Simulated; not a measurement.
The numbers below are computed, except where a source is named.
Valence configurations of the astatine ion At+. Level of theory: Dirac Kohn-Sham, PBE, spin-unpolarised, spherical densities, finite nucleus; open shells fill j = l - 1/2 first; Fermi nuclear charge, rms radius 5.5391 fm (a radial shooting solver on a logarithmic mesh with Libxc functionals). Energies are relative to [Hg] 6p4; eigenvalues in eV.

valence,E (eV),e(4f5/2),e(4f7/2),e(5d3/2),e(5d5/2),e(6p1/2)
[Hg] 6p4,0.000,-205.74,-199.25,-50.164,-46.247,-16.617
[Xe] 4f13 5d10 6s2 6p5,196.14,-227.82,-221.16,-57.613,-53.341,-18.494
[Xe] 4f14 5d9 6s2 6p5,34.766,-212.68,-206.18,-55.262,-51.198,-18.328
[Xe] 4f14 5d10 6s1 6p5,14.217,-207.75,-201.26,-52.000,-48.059,-17.571
[Xe] 4f14 5d10 6s1.5 6p4.5,7.063,-206.76,-200.26,-51.091,-47.162,-17.101

NIST lists [Hg] 6p4 as the ground configuration; this level of theory agrees among the configurations tried. The energies are those of spherical spin-averaged densities, not of single terms.

Cost: 5 timed runs behind this needed 0.18 to 0.19 s of wall time each (median 0.18 s), on one thread (processor not recorded).
